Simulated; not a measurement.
La+, configuration [Xe] 5d2.

All-electron calculation, Dirac Kohn-Sham, HCTH/407, spin-unpolarised, spherical densities, point nucleus; open shells fill j = l - 1/2 first. Program: a radial shooting solver on a logarithmic mesh with Libxc functionals.

Energy parts (eV):
part                      energy
total                 -231362.77
kinetic                247580.27
electron-nucleus      -562623.48
Hartree                 89373.27
exchange-correlation    -5692.83

Orbitals (lengths in bohr, moments of r in powers of bohr; r(90%) holds 90 % of the orbital's charge):
orbital	occ.	eigenvalue (eV)	<r^2>	r(90%)
1s1/2	2	-38713.62	0.0008543	0.0452
2s1/2	2	-6171.538	0.01356	0.166
2p1/2	2	-5823.231	0.009957	0.148
2p3/2	4	-5410.108	0.01122	0.156
3s1/2	2	-1324.901	0.09276	0.418
3p1/2	2	-1177.760	0.08754	0.412
3p3/2	4	-1097.086	0.09516	0.429
3d3/2	4	-839.0694	0.07820	0.403
3d5/2	6	-821.7636	0.08037	0.408
4s1/2	2	-271.2939	0.4817	0.938
4p1/2	2	-217.0059	0.5156	0.979
4p3/2	4	-199.7980	0.5573	1.02
4d3/2	4	-110.6177	0.6684	1.14
4d5/2	6	-107.6162	0.6852	1.15
4f5/2	0	-9.0315	1.781	2.00
4f7/2	0	-8.7467	1.826	2.03
5s1/2	2	-43.0193	2.729	2.24
5p1/2	2	-28.3327	3.470	2.55
5p3/2	4	-25.8374	3.796	2.67
5d3/2	2	-7.3780	9.914	4.58
5d5/2	0	-7.1837	10.32	4.68
6s1/2	0	-7.6388	20.63	6.20
6p1/2	0	-5.2342	29.65	7.33
6p3/2	0	-5.0146	31.42	7.53

The highest occupied level is 5d3/2 at -7.378 eV. The configuration is held as typed, so some empty levels lie below it. Summed over all electrons, <r^2> = 60.05 bohr^2, which gives a Langevin (diamagnetic) susceptibility term of -47.6 x 10^-6 cm^3/mol.

Time and hardware: the calculation behind this needed 0.13 s (wall time) on one thread (processor not recorded).
